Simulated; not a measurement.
Reactions of C3H5ClSn (`C#[C][SnH]([CH3])[Cl]`).

Calculated with an electronic-structure code (gas phase, PBE0-D4/def2-TZVP geometries, no zero-point term in ΔE). CCSD(T)/CBS adds triple-zeta CCSD(T) − MP2 to the extrapolated MP2 energy (def2 sets, frozen cores). This one scheme is used for every species. Elements past krypton have def2 core potentials. For Se, Sn outer-core shells are correlated without core-valence functions, which leaves a few kJ/mol of doubt a bond. Scalar relativity is left out up to krypton. Each species was taken in one conformer, which may not be the lowest.

**Question.** Order these by ΔE at CCSD(T)/CBS, lowest first. (Estimate.)
A. `C#[C][SnH]([CH3])[Cl]` + `N=C(O)O` → `COC(=N)O` + `C#[C][SnH2][Cl]`
B. `C#[C][SnH]([CH3])[Cl]` + `[F][AlH][F]` → `C#[C][Al]([F])[F]` + `[CH3][SnH2][Cl]`
C. `C#[C][SnH]([CH3])[Cl]` + H₂Se → `C#C[SeH]` + `[CH3][SnH2][Cl]`
D. `C#[C][SnH]([CH3])[Cl]` + `C[SiH2]SS` → `C[SiH2]SSC` + `C#[C][SnH2][Cl]`

**Answer.** B (-8.2 kcal/mol), D (+9.0 kcal/mol), C (+16.1 kcal/mol), A (+20.0 kcal/mol).

Largest T1 diagnostic: 0.014, for `C#[C][Al]([F])[F]`.

Wall times of runs on species here: PBE0-D4/def2-TZVP vibrational analysis (10 runs), 4.5 s to 3.6 min each. They ran on 2 to 4 threads of various AMD EPYC and Arm Neoverse processors (where recorded), plus one NVIDIA H100 GPU for one of the runs. Some shared hosts and GPUs; development build.
